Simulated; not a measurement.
One composition, many first guesses: FH5O2Si2, drawn as O[Si](O)(F)[SiH3]. Multiplicity 1 throughout.

Atoms are numbered as in this geometry, which each start damages in one way:

```xyz
10

O     -1.3095    -1.0544     1.1520
Si    -0.7641    -0.3500    -0.3157
O     -1.5909     1.1298    -0.5884
F     -1.0750    -1.4070    -1.5919
Si     1.4347     0.0304    -0.1938
H     -1.0843    -0.3893     1.8504
H     -1.3533     1.6985     0.1868
H      1.8972     0.6298    -1.4542
H      2.1381    -1.2401     0.0358
H      1.7071     0.9522     0.9189
```
Charge 0, spin multiplicity 1.

Calculation: PBE/def2-TZVP, restricted.

```
                               start                                                                                            first stationary point                                                                              final structure  point group  ΔE (kcal/mol)
-  ---------------------------------  ----------------------------------------------------------------------------------------------------------------  -------------------------------------------------------------------------------------------  -----------  -------------
A     all coordinates scaled by 0.85  first-order saddle (Cs; mode on H; against the end: another conformation, F–Si–O–H torsions 172° against 38/79°)                                                                                   same bonds           C1            0.0
B  positions of O3 and Si5 exchanged                                                                                                           minimum  lost O–H, Si–H, Si–H; formed O–H, O–H, Si–H (bonds: 1 F–Si, 3 H–O, 2 H–Si, 2 O–Si, 1 Si–Si)           C1           54.4
C     all coordinates scaled by 1.20  first-order saddle (Cs; mode on H; against the end: another conformation, F–Si–O–H torsions 172° against 37/79°)                                                                                   same bonds           C1            0.0
D   positions of O1 and F4 exchanged                                                                                                           minimum                                                                                   same bonds           C1            0.0
E      bond O3-H7 stretched by 1.4 A                                                                                                           minimum        same bonds; against C: another conformation, H–O–Si–O torsions 56/57° against 38/157°           C1            0.6
```

A symmetric start tends to keep its symmetry and may stop on a saddle point; such points were followed down their imaginary modes. ΔE is the electronic energy of the final structure above the lowest one found. Bonds are judged by distance (1.2 times the sum of covalent radii, 1.32 for bridging hydrogen, 1.5 where pieces are held stiffly; atoms across a flat four-ring of two O, N, S or halogen bridges, and doubly bridged s-block atoms, are not joined). These are local relaxations, not a global search.
